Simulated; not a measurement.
Reactions of CH$_{4}$ClISi, SMILES `Cl[SiH2]CI`.

Computed with an electronic-structure code on PBE0-D4/def2-TZVP structures; ΔE is electronic, products minus reactants. CCSD(T)/CBS is the MP2 limit (def2-TZVPP, def2-QZVPP) plus CCSD(T) − MP2 in def2-TZVPP, frozen cores. This one scheme is used for every species. def2 core potentials past Kr. For I outer-core shells are correlated without core-valence functions, which leaves a few kJ/mol of doubt a bond. One conformer a species, not always the lowest.

(1) Order these by ΔE at CCSD(T)/CBS, lowest first. (Best estimate.)
A. `Cl[SiH2]CI` + `O=CO` → `O=COCI` + `[SiH3]Cl`
B. `Cl[SiH2]CI` + `C=N` → `C=N[SiH2]Cl` + `CI`
C. `Cl[SiH2]CI` + `CCN` → `CCN[SiH2]Cl` + `CI`
D. `Cl[SiH2]CI` + `C[SiH3]` → `[SiH3]CC[SiH2]Cl` + HI
E. `Cl[SiH2]CI` + `[CH3][AlH2]` → `[AlH2][CH2]CI` + `[SiH3]Cl`

Largest T1 diagnostic: 0.016, for `O=CO`.

Results:

(1) C (-0.69 eV), B (-0.49 eV), D (+0.17 eV), E (+0.50 eV), A (+0.96 eV).

Wall times of runs on species here: CCSD(T)/def2-QZVPP single point (6 runs), 2.6 s to 8 min each. They ran on 2 to 4 threads of AMD EPYC or Arm Neoverse V1 (where recorded). Some shared hosts; development build.
